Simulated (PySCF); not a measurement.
## Computed properties of C2H7ISi, SMILES C[SiH](C)I

Si(H)(I)(Me)2 (C2H7ISi), SMILES C[SiH](C)I. Geometry: B3LYP-D3(BJ)/def2-SVP. The def2 effective core potentials stand for the cores of I; spin–orbit coupling is left out. Other conformers were not sampled. All values are computed for the isolated molecule unless a solvent is named; none is compared with measurement here.

**Structure.** The optimised structure has Cs symmetry. All 27 harmonic modes at B3LYP-D3(BJ)/def2-SVP (PySCF) are real, so it is a minimum. With heavy atoms numbered as in [SiH:1]([CH3:2])([CH3:3])[I:4], the shortest bond between them is Si1–C2 at 1.876 Å and the longest Si1–I4 at 2.492 Å.

**Vibrations.** The strongest infrared lines (harmonic, unscaled, degenerate partners summed) lie at 883 cm⁻¹ (198 km/mol, H 74 %, C 17 %, Si 9 %), 861 cm⁻¹ (118 km/mol, H 68 %, C 23 %, Si 10 %), 2227 cm⁻¹ (114 km/mol, H 97 %). The softest mode is at 156 cm⁻¹ and the zero-point energy is 52.0 kcal/mol.

**Electronic structure.** HF/def2-TZVP (PySCF) places the frontier levels at -9.87 and 3.07 eV, a gap of 12.94 eV, and gives a dipole moment of 2.59 D and a mean polarisability of 78.1 bohr³. PBE/def2-TZVP (PySCF) at the same geometry gives -6.24 and -1.06 eV, so its gap is 7.76 eV narrower. An orbital gap is neither the optical nor the fundamental gap.

**Excitations.** TDA-PBE0/def2-SVPD (PySCF) has S1 at 5.66 eV (219 nm, f = 0.009, weak); the most intense of the 10 singlets computed lies at 6.80 eV (f = 0.09). T1 (TDA) is at 5.19 eV, 0.47 eV under S1. TDA-PBE/def2-SVPD (PySCF) puts S1 at 5.26 eV. No vertical singlet excitation falls in the visible range (under 3.1 eV).
